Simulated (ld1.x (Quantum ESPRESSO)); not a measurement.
**Pseudopotential generation for fermium: PAW, LDA (PZ), scalar-relativistic.**

* Element: fermium (Fm)
* Generator: ld1.x (Quantum ESPRESSO) 7.5
* Type: PAW
* Functional: LDA (PZ)
* Relativity: scalar-relativistic
* Frozen core: [Xe] 4f14 5d10 5f11
* Valence charge: 11
* Reference configuration: 6s2 6p6 6d2 7s1 7p0
* Partial waves: 6s (bound): rcut 1.95, rcutus 2.05 bohr; 7s (bound): rcut 1.95, rcutus 2.05 bohr; 6p (bound): rcut 3.05, rcutus 3.30 bohr; 7p (bound, empty): rcut 3.05, rcutus 3.30 bohr; 6d (bound): rcut 3.30, rcutus 4.30 bohr; 6d channel at 0.9 Ry: rcut 3.30, rcutus 4.30 bohr
* Local potential: all-electron potential smoothed inside 2.25 bohr (lloc = -2)
* Core correction: Bessel-smoothed model core inside 1.20 bohr
* Augmentation charge: BESSEL, radius 2.20 bohr

All-electron outer shells of the reference configuration (LDA (PZ), scalar-relativistic, ld1.x):

```
shell  level (eV)  outermost node (bohr)  outermost maximum (bohr)
   5d     -141.61                   0.37                      0.68
   6s      -63.97                   0.66                      1.13
   6p      -27.84                   0.76                      1.38
   5f       -9.27                   0.37                      0.82
   7s       -4.94                   1.48                      3.03
   6d       -1.58                   0.90                      2.21
   7p       -1.20                   1.95                      4.75
```

Task: Is the overlap operator S = 1 + Σ q|β⟩⟨β| positive definite (Bessel basis up to 400 Ry)?

Result: No: its lowest eigenvalue is -0.045, in the p channel, so the generalised eigenproblem breaks down once the basis is large enough.

Test run stopped at test 1 of 9 (negative rho).

The ghost test of this file was not conclusive. Its overlap operator is not positive definite in a basis up to 400 Ry (lowest eigenvalue p -0.04), so the file is unfit for use: the generalised eigenproblem breaks down once the basis is large enough, and its test numbers describe a broken file.

Time and hardware: the run behind this needed 2.3 s on one thread (processor not recorded).
